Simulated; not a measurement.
Co, configuration [Ar] 3d7 4s2 (the NIST ground configuration). Calculated with a radial shooting solver on a logarithmic mesh with Libxc functionals: non-relativistic Kohn-Sham, PBE, spin-polarised, spherical densities, point nucleus; open shells are filled with parallel spins first.

Local quantities along the radius. ELF = 1/(1 + alpha^2) is the electron localisation function; alpha = (tau - tau_W)/tau_unif compares the Pauli kinetic energy density with that of the uniform gas (summed over spins); -r V(r) is the screened charge that the Kohn-Sham potential of spin up presents (atomic units).

| r (bohr) | ELF | alpha | -r V(r) |
|---|---|---|---|
| 0.001854 | 1.000 | 0.01465 | 26.85 |
| 0.002124 | 1.000 | 0.01494 | 26.82 |
| 0.002433 | 1.000 | 0.01528 | 26.79 |
| 0.002787 | 1.000 | 0.01568 | 26.76 |
| 0.003193 | 1.000 | 0.01615 | 26.72 |
| 0.003659 | 1.000 | 0.01670 | 26.67 |
| 0.004225 | 1.000 | 0.01740 | 26.61 |
| 0.004841 | 1.000 | 0.01820 | 26.55 |
| 0.005546 | 1.000 | 0.01916 | 26.48 |
| 0.006354 | 1.000 | 0.02033 | 26.40 |
| 0.00728 | 1.000 | 0.02175 | 26.31 |
| 0.00834 | 0.999 | 0.02351 | 26.20 |
| 0.009555 | 0.999 | 0.02570 | 26.08 |
| 0.01095 | 0.999 | 0.02847 | 25.94 |
| 0.01254 | 0.999 | 0.03202 | 25.78 |
| 0.01437 | 0.999 | 0.03664 | 25.60 |
| 0.01659 | 0.998 | 0.04318 | 25.38 |
| 0.01901 | 0.997 | 0.05161 | 25.15 |
| 0.02178 | 0.996 | 0.06330 | 24.89 |
| 0.02496 | 0.994 | 0.07992 | 24.60 |
| 0.02859 | 0.989 | 0.1042 | 24.27 |
| 0.03276 | 0.981 | 0.1406 | 23.91 |
| 0.03753 | 0.963 | 0.1969 | 23.50 |
| 0.04299 | 0.925 | 0.2856 | 23.06 |
| 0.04926 | 0.846 | 0.4262 | 22.57 |
| 0.05643 | 0.707 | 0.6439 | 22.03 |
| 0.06466 | 0.524 | 0.9532 | 21.44 |
| 0.07467 | 0.360 | 1.332 | 20.76 |
| 0.08555 | 0.286 | 1.581 | 20.06 |
| 0.09801 | 0.292 | 1.555 | 19.33 |
| 0.1123 | 0.378 | 1.282 | 18.56 |
| 0.1286 | 0.525 | 0.9515 | 17.76 |
| 0.1474 | 0.673 | 0.6977 | 16.90 |
| 0.1689 | 0.771 | 0.5445 | 16.00 |
| 0.1935 | 0.816 | 0.4749 | 15.06 |
| 0.2216 | 0.812 | 0.4816 | 14.09 |
| 0.2539 | 0.740 | 0.5926 | 13.09 |
| 0.2933 | 0.540 | 0.9224 | 12.01 |
| 0.336 | 0.298 | 1.535 | 10.97 |
| 0.3849 | 0.185 | 2.102 | 9.911 |
| 0.441 | 0.222 | 1.871 | 8.921 |
| 0.5053 | 0.407 | 1.207 | 7.969 |
| 0.5789 | 0.627 | 0.7707 | 6.993 |
| 0.6632 | 0.747 | 0.5827 | 6.039 |
| 0.7598 | 0.781 | 0.5297 | 5.136 |
| 0.8705 | 0.761 | 0.5597 | 4.316 |
| 0.9973 | 0.691 | 0.6682 | 3.600 |
| 1.143 | 0.564 | 0.8795 | 2.989 |
| 1.32 | 0.389 | 1.254 | 2.449 |
| 1.512 | 0.252 | 1.721 | 2.029 |
| 1.732 | 0.186 | 2.089 | 1.687 |
| 1.984 | 0.189 | 2.073 | 1.419 |
| 2.274 | 0.256 | 1.704 | 1.214 |
| 2.605 | 0.385 | 1.265 | 1.048 |
| 2.984 | 0.538 | 0.9261 | 0.9049 |
| 3.419 | 0.667 | 0.7066 | 0.7728 |
| 3.917 | 0.751 | 0.5765 | 0.6494 |
| 4.488 | 0.795 | 0.5076 | 0.5470 |
| 5.183 | 0.810 | 0.4843 | 0.4699 |
| 5.938 | 0.795 | 0.5078 | 0.4085 |
| 6.803 | 0.741 | 0.5908 | 0.3347 |
| 7.794 | 0.624 | 0.7763 | 0.2490 |
| 8.929 | 0.422 | 1.169 | 0.1676 |
| 10.23 | 0.193 | 2.045 | 0.1028 |

On this mesh the ELF has minima near r = 0.086, 0.38, 1.7 bohr, which separate the shells, and maxima near 0.19 (0.82), 0.76 (0.78), 5.2 (0.81).

Time and hardware: the calculation behind this needed 0.13 s (wall time) on one thread of Arm Neoverse V2. The host was shared with other jobs, which can slow a run.
